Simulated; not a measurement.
The numbers below are computed, except where a source is named.
Pu III, 92 electrons, occupied as [Rn] 5f5.5 6d0.5 (fractional occupations, a model configuration).

Level of theory: Dirac Kohn-Sham, PBE, spin-unpolarised, spherical densities, finite nucleus; open shells fill j = l - 1/2 first; Fermi nuclear charge, rms radius 5.8948 fm (a radial shooting solver on a logarithmic mesh with Libxc functionals).

Energy parts (eV):
| part | energy |
|---|---|
| total | -807336.74 |
| kinetic | 998801.52 |
| electron-nucleus | -2091698.59 |
| Hartree | 299105.00 |
| exchange-correlation | -13544.67 |

Orbitals (lengths in bohr, moments of r in powers of bohr):
orbital	occ.	eigenvalue (eV)	<r^4>	<1/r>
1s1/2	2	-121883.4	1.750e-07	127.3
2s1/2	2	-22962.24	0.00002348	32.34
2p1/2	2	-22185.52	0.00001330	32.34
2p3/2	4	-17924.71	0.00002605	23.36
3s1/2	2	-5846.303	0.0008337	11.75
3p1/2	2	-5486.568	0.0007027	11.66
3p3/2	4	-4499.327	0.001146	9.287
3d3/2	4	-3923.841	0.0007212	9.191
3d5/2	6	-3725.883	0.0008286	8.722
4s1/2	2	-1517.708	0.01673	5.039
4p1/2	2	-1353.302	0.01691	4.932
4p3/2	4	-1093.127	0.02630	4.116
4d3/2	4	-829.9584	0.02725	3.938
4d5/2	6	-782.4155	0.03075	3.774
4f5/2	6	-436.2123	0.03159	3.515
4f7/2	8	-423.5918	0.03348	3.453
5s1/2	2	-349.7508	0.2945	2.250
5p1/2	2	-284.6846	0.3500	2.140
5p3/2	4	-221.5577	0.5502	1.834
5d3/2	4	-125.8252	0.9164	1.612
5d5/2	6	-116.4312	1.050	1.549
6s1/2	2	-63.1631	7.222	0.9427
6p1/2	2	-44.3033	11.73	0.8341
6p3/2	4	-34.2157	20.88	0.7063
5f5/2	5.5	-16.9121	11.11	1.003
5f7/2	0	-15.8516	12.98	0.9729
6d3/2	0.5	-14.0724	112.4	0.4725
6d5/2	0	-13.3764	132.7	0.4507

The highest occupied level is 6d3/2 at -14.072 eV. The configuration is held as typed, so some empty levels lie below it. Summed over all electrons, <r^2> = 58.63 bohr^2, which gives a Langevin (diamagnetic) susceptibility term of -46.4 x 10^-6 cm^3/mol. The electron density at the nucleus is 7.244e+06 e/bohr^3.

Run time: the run behind this took 0.27 s of wall time on one thread (processor not recorded).
